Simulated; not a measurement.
Values are calculated unless marked as measured or tabulated.
Removal energies from the francium ion Fr2+, [Hg] 6p(1/2: 2, 3/2: 3), by Delta-SCF beside the eigenvalue of the level emptied. Code: a radial shooting solver on a logarithmic mesh with Libxc functionals. Model: Dirac Kohn-Sham, BLYP, spin-unpolarised, spherical densities, finite nucleus; Fermi nuclear charge, rms radius of each element as measured or else 0.836 A^(1/3) + 0.57 fm. Sub-shells are occupied by j as written (lower j first in brackets).

| removed from | final configuration | Delta-SCF (eV) | -eigenvalue (eV) |
|---|---|---|---|
| 6p3/2 | [Hg] 6p(1/2: 2, 3/2: 2) | 29.957 | 25.124 |
| 6p1/2 | [Hg] 6p(1/2: 1, 3/2: 3) | 35.450 | 30.152 |
| 6s1/2 | [Xe] 4f14 5d10 6s1 6p(1/2: 2, 3/2: 3) | 49.093 | 43.252 |
| 5d5/2 | [Xe] 4f14 5d(3/2: 4, 5/2: 5) 6s2 6p(1/2: 2, 3/2: 3) | 79.148 | 70.804 |

Timing: 5 timed runs behind this needed 0.18 to 0.19 s of wall time each (median 0.19 s), on one thread (processor not recorded).
